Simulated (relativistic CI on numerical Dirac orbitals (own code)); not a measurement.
Inner-shell lines of Tl69+

Computed by Dirac-Coulomb-Breit CI, orbitals from a KLI potential per configuration, QED by a radiative potential, valence Slater integrals scaled by 0.85 (own radial code, finite nucleus).

Configurations in the expansion (outside the closed core 2s2 2p6): 1s2 3s2, 1s 3s2 3p, 1s 3s2 4p, 1s 3s 3p 4p, 1s2 3s 3p, 1s 3s 3p2. Levels of other configurations are missing.

The table holds the strongest lines. The upper levels have an inner-shell vacancy. Auger decay, open to those above the ionisation limit, is not computed, and radiative decays to configurations outside the model are missing too. Absolute energies can be off by a few tenths of a per cent, and at this charge the scaling can make term splittings too narrow, so close lines can change order. LS names give the leading component, which can be well under half, for lower levels too. Brackets number the levels in order of energy.

```tsv
λ (Å)	Upper	Lower	A (s⁻¹)	gA (s⁻¹)
0.148963	1s 3s 3p2 5P_1 [8]	1s2 3s 3p 3P°_1 [3]	3.38e+15	1.01e+16
0.14895	1s 3s 3p2 5P_2 [12]	1s2 3s 3p 3P°_2 [4]	1.99e+15	9.96e+15
0.148944	1s 3s 3p2 3D_2 [15]	1s2 3s 3p 1P°_1 [5]	1.54e+15	7.69e+15
0.148931	1s 3s2 3p 3P°_1 [6]	1s2 3s2 1S_0 [1]	3.63e+15	1.09e+16
0.148928	1s 3s 3p2 3D_3 [13]	1s2 3s 3p 3P°_2 [4]	3.47e+15	2.43e+16
0.148918	1s 3s 3p2 1P_1 [17]	1s2 3s 3p 1P°_1 [5]	3.48e+15	1.05e+16
0.148911	1s 3s 3p2 3P_1 [14]	1s2 3s 3p 3P°_2 [4]	3.17e+15	9.51e+15
0.148894	1s 3s 3p2 3P_0 [9]	1s2 3s 3p 3P°_1 [3]	5.98e+15	5.98e+15
0.14889	1s 3s 3p2 1D_2 [18]	1s2 3s 3p 1P°_1 [5]	2.05e+15	1.03e+16
0.147929	1s 3s 3p2 3P_1 [14]	1s2 3s 3p 3P°_1 [3]	2.05e+15	6.16e+15
0.1479	1s 3s 3p2 3P_1 [14]	1s2 3s 3p 3P°_0 [2]	5.42e+15	1.62e+16
0.147894	1s 3s 3p2 3D_2 [15]	1s2 3s 3p 3P°_1 [3]	5.90e+15	2.95e+16
0.147891	1s 3s 3p2 5P_3 [20]	1s2 3s 3p 3P°_2 [4]	2.04e+15	1.43e+16
0.147872	1s 3s 3p2 3P_0 [16]	1s2 3s 3p 3P°_1 [3]	7.18e+15	7.18e+15
0.147869	1s 3s 3p2 1P_1 [17]	1s2 3s 3p 3P°_1 [3]	4.06e+15	1.22e+16
0.147857	1s 3s2 3p 1P°_1 [11]	1s2 3s2 1S_0 [1]	7.45e+15	2.24e+16
0.147848	1s 3s 3p2 1P_1 [23]	1s2 3s 3p 1P°_1 [5]	9.55e+15	2.87e+16
0.147841	1s 3s 3p2 1D_2 [18]	1s2 3s 3p 3P°_1 [3]	1.33e+15	6.64e+15
0.147838	1s 3s 3p2 3P_2 [21]	1s2 3s 3p 3P°_2 [4]	9.92e+15	4.96e+16
0.147835	1s 3s 3p2 3P_2 [24]	1s2 3s 3p 1P°_1 [5]	2.08e+15	1.04e+16
0.14781	1s 3s 3p2 3S_1 [22]	1s2 3s 3p 3P°_2 [4]	4.68e+15	1.40e+16
0.142195	1s 3s 3p 4p 3D_2 [30]	1s2 3s 3p 3P°_1 [3]	1.35e+15	6.77e+15
0.142139	1s 3s 3p 4p 3D_3 [44]	1s2 3s 3p 3P°_2 [4]	1.36e+15	9.49e+15
0.141789	1s 3s 3p 4p 3D_2 [39]	1s2 3s 3p 3P°_1 [3]	1.54e+15	7.70e+15
0.141785	1s 3s 3p 4p 3D_1 [40]	1s2 3s 3p 3P°_1 [3]	2.38e+15	7.13e+15
0.14177	1s 3s 3p 4p 3D_1 [38]	1s2 3s 3p 3P°_0 [2]	2.64e+15	7.92e+15
0.141752	1s 3s 3p 4p 3P_2 [53]	1s2 3s 3p 3P°_2 [4]	1.54e+15	7.71e+15
0.141746	1s 3s 3p 4p 5P_3 [54]	1s2 3s 3p 3P°_2 [4]	1.42e+15	9.93e+15
0.141737	1s 3s 3p 4p 3P_1 [55]	1s2 3s 3p 3P°_2 [4]	2.84e+15	8.51e+15
0.141733	1s 3s 3p 4p 3D_2 [60]	1s2 3s 3p 1P°_1 [5]	1.37e+15	6.87e+15
0.141724	1s 3s 3p 4p 3D_2 [43]	1s2 3s 3p 3P°_1 [3]	1.48e+15	7.40e+15
0.141723	1s 3s2 4p 1P°_1 [35]	1s2 3s2 1S_0 [1]	2.98e+15	8.95e+15
0.141715	1s 3s 3p 4p 3D_3 [56]	1s2 3s 3p 3P°_2 [4]	1.13e+15	7.90e+15
0.141713	1s 3s 3p 4p 1P_1 [63]	1s2 3s 3p 1P°_1 [5]	2.41e+15	7.24e+15
0.141705	1s 3s 3p 4p 3P_2 [58]	1s2 3s 3p 3P°_2 [4]	1.22e+15	6.10e+15
```

Timing: the run behind this needed 0.2 s of wall time on one thread (processor not recorded).
